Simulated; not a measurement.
Born–Oppenheimer molecular dynamics of CH$_{8}$BFN$_{2}$ (13 atoms, charge 0, multiplicity 1). It starts at the highest image of a converged band. Of that band: A structure lower than the last end lies on the path between it and the top, so the climb from that side starts below the end, which may itself be a saddle point or a shallow side well. Neighbouring images differ by up to 2.6 eV, so the band resolves the path poorly. A vibrational analysis at the climbing image gives one clearly imaginary mode, 1432i cm⁻¹: a first-order saddle point.

Theory: RKS BLYP-D4/def2-SVP.

```yaml
ensemble: NVE (velocity Verlet)
time_step: 0.5 fs
steps_asked: 200
starting_velocities_drawn_for: 100 K
seed: 3949
```

Frames 2.5 fs apart, positions in Å, forces in eV/Å.

Velocities at 5.0 fs (Å/ps):

```
B -0.86 -3.66 -1.18
C -1.85 0.07 0.81
H 3.27 2.52 -1.46
H 8.70 9.52 7.29
H -3.23 -8.98 -17.74
F -0.04 0.07 0.43
N 1.59 0.44 2.64
H 5.68 -5.42 0.07
H -4.74 4.69 1.92
N -1.22 -0.12 -2.78
H -2.57 -2.43 -0.58
H 9.17 -3.21 -0.88
H 10.58 35.87 8.21
```

```xyz
13
Properties=species:S:1:pos:R:3:forces:R:3 time_fs=5.0 energy_less_start_eV=-0.004 T=103
B -0.100 -0.624 0.105 0.39 -1.20 -0.57
C -0.073 0.148 1.915 0.08 -0.02 0.51
H -1.047 0.411 2.382 0.03 -0.01 -0.09
H 0.646 -0.113 2.717 0.15 0.15 0.16
H 0.327 1.047 1.406 0.02 -0.06 0.13
F 1.210 -0.476 -0.328 -0.16 0.08 0.26
N -1.126 -0.024 -0.705 -0.82 0.69 -0.16
H -2.089 -0.056 -0.356 -0.07 -0.32 0.05
H -1.010 0.950 -1.015 0.40 -0.12 0.00
N -0.407 -2.104 0.593 0.40 0.47 -0.12
H -1.303 -2.499 0.293 0.20 -0.33 -0.12
H 0.423 -2.706 0.505 -0.41 -0.22 -0.23
H -0.236 -1.132 1.571 -0.20 0.91 0.19
13
Properties=species:S:1:pos:R:3:forces:R:3 time_fs=7.5 energy_less_start_eV=-0.177 T=225
B -0.101 -0.637 0.100 0.27 -2.07 -1.37
C -0.077 0.149 1.919 0.84 0.39 1.53
H -1.041 0.418 2.377 -0.22 0.10 0.06
H 0.668 -0.083 2.735 -0.25 0.35 -0.22
H 0.319 1.021 1.366 0.00 -0.17 0.10
F 1.209 -0.476 -0.326 -0.19 0.17 0.40
N -1.124 -0.021 -0.699 -0.53 0.86 -0.07
H -2.080 -0.080 -0.354 -0.30 -0.28 0.05
H -1.010 0.955 -1.010 0.33 -0.23 0.05
N -0.408 -2.103 0.586 0.59 0.10 -0.48
H -1.301 -2.514 0.288 0.35 -0.23 -0.17
H 0.427 -2.716 0.496 -0.77 0.07 -0.18
H -0.215 -1.012 1.599 -0.11 0.94 0.29
13
Properties=species:S:1:pos:R:3:forces:R:3 time_fs=10.0 energy_less_start_eV=-0.352 T=347
B -0.101 -0.661 0.087 -0.08 -2.75 -2.25
C -0.077 0.152 1.931 0.99 3.48 2.97
H -1.046 0.431 2.375 -0.11 0.19 0.09
H 0.677 -0.032 2.744 -0.20 0.35 -0.05
H 0.312 0.986 1.330 0.00 -0.11 -0.04
F 1.208 -0.475 -0.323 -0.16 0.23 0.51
N -1.124 -0.014 -0.693 -0.57 0.29 0.46
H -2.087 -0.119 -0.349 0.07 -0.05 -0.18
H -0.991 0.950 -1.002 0.16 0.11 -0.02
N -0.408 -2.102 0.576 0.00 0.49 -0.61
H -1.281 -2.543 0.273 0.16 -0.04 -0.22
H 0.392 -2.725 0.477 0.06 -0.28 -0.16
H -0.202 -0.851 1.640 -0.31 -1.91 -0.50
13
Properties=species:S:1:pos:R:3:forces:R:3 time_fs=12.5 energy_less_start_eV=-0.582 T=509
B -0.101 -0.701 0.062 -0.31 -2.15 -2.61
C -0.072 0.172 1.957 0.31 3.97 2.79
H -1.057 0.455 2.379 0.13 0.25 0.06
H 0.676 0.039 2.751 0.22 0.20 0.48
H 0.304 0.947 1.293 0.05 0.26 -0.14
F 1.207 -0.473 -0.319 -0.13 0.13 0.47
N -1.126 -0.007 -0.685 -0.27 -0.30 0.71
H -2.090 -0.160 -0.356 0.20 0.23 -0.31
H -0.963 0.949 -0.995 -0.05 0.17 0.01
N -0.407 -2.099 0.564 -0.16 0.07 -0.66
H -1.252 -2.575 0.244 -0.21 0.16 -0.21
H 0.358 -2.750 0.448 0.58 -0.30 -0.04
H -0.207 -0.798 1.654 -0.34 -2.69 -0.53
13
Properties=species:S:1:pos:R:3:forces:R:3 time_fs=15.0 energy_less_start_eV=-0.940 T=761
B -0.102 -0.752 0.022 -0.27 -0.53 -2.59
C -0.066 0.210 1.996 -0.37 -0.24 0.69
H -1.062 0.494 2.386 0.14 0.31 0.11
H 0.686 0.122 2.784 0.28 0.13 0.56
H 0.299 0.920 1.248 -0.03 0.28 0.15
F 1.205 -0.471 -0.313 -0.16 -0.10 0.31
N -1.129 -0.001 -0.674 0.56 -0.45 0.49
H -2.085 -0.189 -0.379 -0.26 0.33 -0.19
H -0.938 0.957 -0.986 -0.22 -0.17 0.14
N -0.407 -2.097 0.549 0.26 -1.84 -0.94
H -1.234 -2.596 0.204 -0.26 0.37 -0.08
H 0.353 -2.788 0.418 0.03 0.46 0.20
H -0.229 -0.878 1.646 0.31 1.46 1.17
13
Properties=species:S:1:pos:R:3:forces:R:3 time_fs=17.5 energy_less_start_eV=-1.180 T=931
B -0.105 -0.806 -0.031 -0.17 0.66 -2.42
C -0.060 0.248 2.040 0.11 -1.14 0.28
H -1.060 0.551 2.401 0.08 0.36 0.19
H 0.709 0.214 2.847 -0.28 0.19 -0.04
H 0.291 0.909 1.215 -0.16 -0.10 0.69
F 1.202 -0.470 -0.306 -0.26 -0.29 0.17
N -1.130 0.004 -0.661 0.77 -0.77 0.39
H -2.094 -0.199 -0.414 -0.33 0.31 -0.13
H -0.925 0.957 -0.971 -0.20 -0.13 0.10
N -0.406 -2.102 0.530 0.14 -2.50 -1.05
H -1.232 -2.597 0.160 -0.15 0.40 0.09
H 0.353 -2.802 0.399 -0.09 0.55 0.30
H -0.234 -0.888 1.700 0.52 2.45 1.42
13
Properties=species:S:1:pos:R:3:forces:R:3 time_fs=20.0 energy_less_start_eV=-1.709 T=1300
B -0.110 -0.857 -0.099 -0.04 1.11 -1.67
C -0.055 0.281 2.086 0.40 0.97 1.25
H -1.051 0.630 2.426 0.17 0.29 0.20
H 0.718 0.316 2.909 -0.53 0.21 -0.37
H 0.275 0.893 1.219 -0.02 -0.12 0.62
F 1.199 -0.469 -0.299 -0.37 -0.41 0.02
N -1.128 0.005 -0.646 0.06 -1.08 0.31
H -2.118 -0.190 -0.458 0.24 0.25 -0.14
H -0.923 0.950 -0.950 -0.02 0.20 -0.06
N -0.405 -2.117 0.507 -0.36 -1.20 -0.86
H -1.238 -2.575 0.120 -0.16 0.07 0.18
H 0.350 -2.788 0.396 0.45 -0.26 0.21
H -0.211 -0.767 1.833 0.19 -0.03 0.30
13
Properties=species:S:1:pos:R:3:forces:R:3 time_fs=22.5 energy_less_start_eV=-1.796 T=1364
B -0.114 -0.901 -0.175 0.25 1.35 -0.44
C -0.048 0.321 2.137 0.09 4.18 2.15
H -1.033 0.725 2.463 0.20 0.10 0.13
H 0.698 0.432 2.952 -0.06 0.25 0.00
H 0.259 0.872 1.257 0.32 0.22 -0.18
F 1.195 -0.470 -0.291 -0.48 -0.52 -0.21
N -1.126 0.002 -0.630 -0.26 -0.55 -0.19
H -2.131 -0.167 -0.509 0.31 0.02 -0.02
H -0.923 0.952 -0.931 0.12 0.00 -0.05
N -0.405 -2.137 0.480 -0.18 -0.26 -0.86
H -1.255 -2.550 0.091 -0.16 -0.40 0.23
H 0.371 -2.786 0.406 0.25 -0.52 0.15
H -0.179 -0.663 1.983 -0.42 -3.87 -0.71
13
Properties=species:S:1:pos:R:3:forces:R:3 time_fs=25.0 energy_less_start_eV=-2.023 T=1522
B -0.117 -0.939 -0.254 0.54 1.32 0.79
C -0.040 0.377 2.199 -0.81 -0.51 1.08
H -1.004 0.826 2.507 -0.10 -0.07 0.06
H 0.675 0.561 2.996 0.55 0.24 0.47
H 0.261 0.863 1.286 0.42 0.19 -0.48
F 1.189 -0.472 -0.285 -0.55 -0.61 -0.48
N -1.125 -0.004 -0.615 -0.02 0.20 -0.73
H -2.128 -0.144 -0.562 -0.15 -0.27 0.10
H -0.915 0.954 -0.915 0.20 -0.31 0.02
N -0.405 -2.159 0.449 0.49 -0.36 -1.17
H -1.279 -2.548 0.076 0.12 -0.62 0.35
H 0.403 -2.811 0.426 -0.71 -0.01 0.07
H -0.166 -0.734 2.100 0.04 0.80 -0.07
13
Properties=species:S:1:pos:R:3:forces:R:3 time_fs=27.5 energy_less_start_eV=-1.870 T=1415
B -0.117 -0.969 -0.328 0.55 1.04 1.89
C -0.036 0.432 2.266 -0.09 -1.73 0.28
H -0.982 0.923 2.556 -0.32 -0.21 -0.04
H 0.681 0.704 3.063 0.25 -0.10 -0.02
H 0.286 0.862 1.294 0.05 -0.29 0.48
F 1.181 -0.476 -0.279 -0.52 -0.66 -0.74
N -1.123 -0.009 -0.603 -0.21 0.18 -0.93
H -2.132 -0.135 -0.609 -0.09 -0.35 0.10
H -0.896 0.940 -0.899 0.25 -0.06 -0.07
N -0.404 -2.182 0.413 0.30 -0.08 -1.42
H -1.296 -2.581 0.082 0.36 -0.52 0.43
H 0.397 -2.839 0.449 -0.69 -0.02 -0.03
H -0.152 -0.776 2.211 0.16 2.80 0.08
13
Properties=species:S:1:pos:R:3:forces:R:3 time_fs=30.0 energy_less_start_eV=-1.972 T=1486
B -0.114 -0.993 -0.392 0.27 0.74 2.72
C -0.032 0.480 2.335 0.65 0.07 0.35
H -0.976 1.007 2.601 -0.12 -0.39 -0.20
H 0.700 0.840 3.128 -0.31 -0.54 -0.61
H 0.314 0.847 1.326 -0.19 -0.32 0.89
F 1.172 -0.482 -0.276 -0.37 -0.65 -0.93
N -1.123 -0.013 -0.595 -0.50 -0.14 -1.02
H -2.139 -0.147 -0.651 0.32 -0.22 0.07
H -0.863 0.923 -0.887 0.15 0.20 -0.14
N -0.402 -2.205 0.371 -0.30 0.48 -1.52
H -1.294 -2.645 0.113 0.18 -0.26 0.29
H 0.356 -2.871 0.472 0.23 -0.45 0.01
H -0.131 -0.667 2.325 0.00 1.47 0.08
13
Properties=species:S:1:pos:R:3:forces:R:3 time_fs=32.5 energy_less_start_eV=-1.870 T=1416
B -0.109 -1.013 -0.441 -0.16 0.62 3.18
C -0.026 0.529 2.406 0.63 4.23 0.57
H -0.977 1.069 2.635 0.05 -0.40 -0.25
H 0.704 0.946 3.161 -0.23 -0.54 -0.36
H 0.333 0.814 1.406 -0.04 0.09 0.04
F 1.162 -0.490 -0.277 -0.15 -0.60 -1.02
N -1.125 -0.018 -0.591 0.09 -0.04 -1.14
H -2.130 -0.171 -0.689 0.13 -0.07 0.00
H -0.821 0.915 -0.882 -0.17 -0.07 -0.05
N -0.400 -2.227 0.323 -0.02 -0.16 -1.25
H -1.282 -2.723 0.160 -0.10 0.15 0.04
H 0.323 -2.924 0.494 0.35 0.03 -0.06
H -0.110 -0.490 2.445 -0.39 -3.23 0.32
```

Of the whole run (100 fs, mean temperature of the second half 1500 K): The conserved energy stayed within 0.23 meV per atom of its start (net change -0.082 meV per atom), so the integration is sound. The kinetic energy rose, since the run started high on the potential surface and went downhill. It ends in pieces (BFH4N2 + CH4), so much of that is their flight and rotation, not heat. A run of 0.1 ps of so small a system gives no equilibrium averages. The orbitals stay closed-shell, which can raise the energy where a bond breaks towards radicals; this wasn't checked here.

Run time: 3.5 min on 4 threads of Arm Neoverse V1 (shared host), peak memory 0.15 GiB.
